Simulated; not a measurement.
# Molecular dynamics of C2H5NOSi

Input:

```yaml
crystal:
  periodic: [false, false, false]
  atoms:
    - { symbol: C, position_ang: [-0.980291, 0.485652, 0.764862] }
    - { symbol: "N", position_ang: [-0.927183, -0.856361, 0.899924] }
    - { symbol: C, position_ang: [0.052181, -1.546173, 0.215225] }
    - { symbol: O, position_ang: [0.832787, -0.524439, -0.92602] }
    - { symbol: Si, position_ang: [0.298192, 1.114388, -0.417711] }
    - { symbol: H, position_ang: [-1.68548, 1.059771, 1.386523] }
    - { symbol: H, position_ang: [-0.289257, -2.428974, -0.374685] }
    - { symbol: H, position_ang: [1.408286, -0.960163, -0.074722] }
    - { symbol: H, position_ang: [1.483157, 1.761926, 0.148015] }
    - { symbol: H, position_ang: [-0.109292, 1.843172, -1.618412] }
magnetization:
  spin_polarized: true
basis:
  gaussian: { orbitals: STO-3G }
hamiltonian:
  xc: pbe
md:
  timestep: 0.5
  n_steps: 121
  ensemble: nve
  temperature: 300.0
  initial_velocities: maxwell_boltzmann
  seed: 11180
```

Command:

```bash
$ dft run input.yaml --threads 1 --pin off --max-ram 2048MiB --backend cpu --events-out ev --progress --plain --runs-dir out
```

It starts at the highest image of a converged band. Of that band: Neighbouring images differ by up to 1.7 eV, so the band resolves the path poorly. A vibrational analysis at the climbing image gives one clearly imaginary mode, 1029i cm⁻¹: a first-order saddle point.

Output, in part (one step line in 5, the closing report, with atoms numbered from 0):

```
md step     0: t =     0.00 fs  T =   300.0 K  F+E_penalty+E_count = -13390.98046561 eV  E_kin = 0.310224 eV  conserved = -13390.67024162 eV  (27 SCF iters)
md step     5: t =     2.50 fs  T =   237.0 K  F+E_penalty+E_count = -13390.91472279 eV  E_kin = 0.245078 eV  conserved = -13390.66964458 eV  (26 SCF iters)
md step    10: t =     5.00 fs  T =   160.6 K  F+E_penalty+E_count = -13390.83592129 eV  E_kin = 0.166102 eV  conserved = -13390.66981959 eV  (26 SCF iters)
md step    15: t =     7.50 fs  T =    82.2 K  F+E_penalty+E_count = -13390.75448645 eV  E_kin = 0.085033 eV  conserved = -13390.66945310 eV  (25 SCF iters)
md step    20: t =    10.00 fs  T =    83.7 K  F+E_penalty+E_count = -13390.75619960 eV  E_kin = 0.086573 eV  conserved = -13390.66962637 eV  (26 SCF iters)
md step    25: t =    12.50 fs  T =   140.5 K  F+E_penalty+E_count = -13390.81498142 eV  E_kin = 0.145338 eV  conserved = -13390.66964326 eV  (26 SCF iters)
md step    30: t =    15.00 fs  T =   215.0 K  F+E_penalty+E_count = -13390.89222549 eV  E_kin = 0.222366 eV  conserved = -13390.66985912 eV  (32 SCF iters)
md step    35: t =    17.50 fs  T =   266.4 K  F+E_penalty+E_count = -13390.94516685 eV  E_kin = 0.275450 eV  conserved = -13390.66971720 eV  (33 SCF iters)
md step    40: t =    20.00 fs  T =   315.9 K  F+E_penalty+E_count = -13390.99669340 eV  E_kin = 0.326682 eV  conserved = -13390.67001114 eV  (32 SCF iters)
md step    45: t =    22.50 fs  T =   319.8 K  F+E_penalty+E_count = -13391.00035128 eV  E_kin = 0.330706 eV  conserved = -13390.66964574 eV  (31 SCF iters)
md step    50: t =    25.00 fs  T =   349.3 K  F+E_penalty+E_count = -13391.03119127 eV  E_kin = 0.361193 eV  conserved = -13390.66999869 eV  (31 SCF iters)
md step    55: t =    27.50 fs  T =   344.5 K  F+E_penalty+E_count = -13391.02595983 eV  E_kin = 0.356214 eV  conserved = -13390.66974579 eV  (31 SCF iters)
md step    60: t =    30.00 fs  T =   354.5 K  F+E_penalty+E_count = -13391.03654448 eV  E_kin = 0.366597 eV  conserved = -13390.66994717 eV  (32 SCF iters)
md step    65: t =    32.50 fs  T =   343.2 K  F+E_penalty+E_count = -13391.02468858 eV  E_kin = 0.354879 eV  conserved = -13390.66981004 eV  (32 SCF iters)
md step    70: t =    35.00 fs  T =   312.3 K  F+E_penalty+E_count = -13390.99271229 eV  E_kin = 0.322915 eV  conserved = -13390.66979752 eV  (32 SCF iters)
md step    75: t =    37.50 fs  T =   289.4 K  F+E_penalty+E_count = -13390.96890620 eV  E_kin = 0.299283 eV  conserved = -13390.66962270 eV  (32 SCF iters)
md step    80: t =    40.00 fs  T =   303.2 K  F+E_penalty+E_count = -13390.98344057 eV  E_kin = 0.313530 eV  conserved = -13390.66991071 eV  (32 SCF iters)
md step    85: t =    42.50 fs  T =   302.1 K  F+E_penalty+E_count = -13390.98203215 eV  E_kin = 0.312389 eV  conserved = -13390.66964265 eV  (26 SCF iters)
md step    90: t =    45.00 fs  T =   319.9 K  F+E_penalty+E_count = -13391.00082686 eV  E_kin = 0.330783 eV  conserved = -13390.67004401 eV  (33 SCF iters)
md step    95: t =    47.50 fs  T =   273.6 K  F+E_penalty+E_count = -13390.95266037 eV  E_kin = 0.282910 eV  conserved = -13390.66975072 eV  (31 SCF iters)
md step   100: t =    50.00 fs  T =   229.1 K  F+E_penalty+E_count = -13390.90664066 eV  E_kin = 0.236934 eV  conserved = -13390.66970686 eV  (31 SCF iters)
md step   105: t =    52.50 fs  T =   222.2 K  F+E_penalty+E_count = -13390.89949287 eV  E_kin = 0.229781 eV  conserved = -13390.66971170 eV  (31 SCF iters)
md step   110: t =    55.00 fs  T =   255.0 K  F+E_penalty+E_count = -13390.93337067 eV  E_kin = 0.263696 eV  conserved = -13390.66967509 eV  (31 SCF iters)
md step   115: t =    57.50 fs  T =   325.1 K  F+E_penalty+E_count = -13391.00610978 eV  E_kin = 0.336155 eV  conserved = -13390.66995518 eV  (29 SCF iters)
md step   120: t =    60.00 fs  T =   352.2 K  F+E_penalty+E_count = -13391.03413488 eV  E_kin = 0.364219 eV  conserved = -13390.66991569 eV  (32 SCF iters)
md step   121: t =    60.50 fs  T =   348.9 K  F+E_penalty+E_count = -13391.03060818 eV  E_kin = 0.360790 eV  conserved = -13390.66981832 eV  (28 SCF iters)
Total energy: -13391.03062962 eV, -492.1112988719 hartree
Atom 0 at    -0.919844     0.522357     0.815847 Å, force    -0.002421    -1.332849    -0.419156 eV/Å
Atom 1 at    -0.948336    -0.860925     0.769298 Å, force     0.111568     0.468198     0.997856 eV/Å
Atom 2 at     0.097985    -1.545158     0.226233 Å, force    -0.939464    -0.190247     0.194432 eV/Å
Atom 3 at     0.751832    -0.561155    -0.843459 Å, force     1.288918     0.000713    -0.409565 eV/Å
Atom 4 at     0.292020     1.118861    -0.390757 Å, force    -0.061670     0.795832    -0.464316 eV/Å
Atom 5 at    -1.741712     1.061114     1.269396 Å, force    -0.374549     0.255473     0.384649 eV/Å
Atom 6 at    -0.130844    -2.495956    -0.329361 Å, force     0.015001     0.428982     0.012498 eV/Å
Atom 7 at     1.748299    -0.557379    -0.607716 Å, force     0.479815    -0.519227    -0.223242 eV/Å
Atom 8 at     1.617411     1.772355    -0.164156 Å, force    -0.527669    -0.345274     0.075685 eV/Å
Atom 9 at    -0.200965     1.567680    -1.686400 Å, force     0.010470     0.438400    -0.148841 eV/Å
Dipole moment:     0.643072     0.405791    -0.481350 e Å
```

The run went to its last step. The conserved energy stayed within 0.08 meV per atom of its start (net change 0.042 meV per atom), so the integration is sound. A run of 0.06 ps of so small a system gives no equilibrium averages. The orbitals stay closed-shell, which can raise the energy where a bond breaks towards radicals; this wasn't checked here. Limits of this set-up: minimal basis.

The step under study would form O4–H8 and break C3–H8. These pairs go: O4–H8 1.12 → 1.02 Å, C3–H8 1.51 → 2.10 Å. In the last frame they stand as after the step (other bonds may differ from the relaxed reactants and products). It ends as one piece, C2H5NOSi. Pairs count as bonded within 1.25 times the sum of covalent radii (0.12 Å more for H–H).

Last frame:

```xyz
10
Properties=species:S:1:pos:R:3
C -0.920 0.522 0.816
N -0.948 -0.861 0.769
C 0.098 -1.545 0.226
O 0.752 -0.561 -0.844
Si 0.292 1.119 -0.391
H -1.742 1.061 1.269
H -0.131 -2.496 -0.329
H 1.748 -0.557 -0.608
H 1.617 1.772 -0.164
H -0.201 1.568 -1.686
```

Run time: 9.8 min on 1 thread of Intel(R) Xeon(R) Platinum 8175M CPU @ 2.50GHz (Skylake/Cascade Lake), with other jobs on the host, peak memory 0.14 GiB.
